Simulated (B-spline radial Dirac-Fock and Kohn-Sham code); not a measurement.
# Subshell photoionisation cross sections of Fm⁴⁺ against photon energy

System: fermium as Fm⁴⁺ in the configuration [Rn] 5f10.

These are calculated numbers from an atomic code on a B-spline grid; the model is a relativistic central-field model (Hartree-Slater potential of the initial state, Latter tail, multipole expansion of the photon field, Dirac-Fock thresholds). Values are in kb per electron; a dash marks an energy below the computed threshold. Values for outer subshells far above threshold carry numerical ripple of a few per cent.

```
hν (eV)    3p3/2        5s     5f5/2     5f7/2     6p1/2
    100        –         –      1900      1820       335
    116        –         –      1380      1270       211
    163        –         –       314       263      73.8
 1253.6        –      7.19      11.5      10.9      1.19
 1486.9        –      5.67      7.89      7.44     0.976
   2000        –      3.74      3.82      3.55     0.701
   2190        –      3.29      3.00      2.79     0.636
 2984.4        –      2.07      1.27      1.16     0.426
   7330     8.43     0.476    0.0659    0.0584     0.112
  13000     2.58     0.167   0.00754   0.00652    0.0394
17479.3     1.30    0.0972   0.00228   0.00194    0.0221
  32100    0.280    0.0287  0.000177  0.000145   0.00590
  34500    0.231    0.0248  0.000130  0.000106   0.00501
 111000  0.00814   0.00189  7.49e-07  5.62e-07  0.000277
 200000  0.00139  0.000474  6.01e-08  4.32e-08  5.88e-05
```

At 200000 eV the multipoles beyond E1 give 51.6 % of 3p3/2, 25.9 % of 5s, 86.9 % of 5f5/2, 85.1 % of 5f7/2, 44.7 % of 6p1/2.
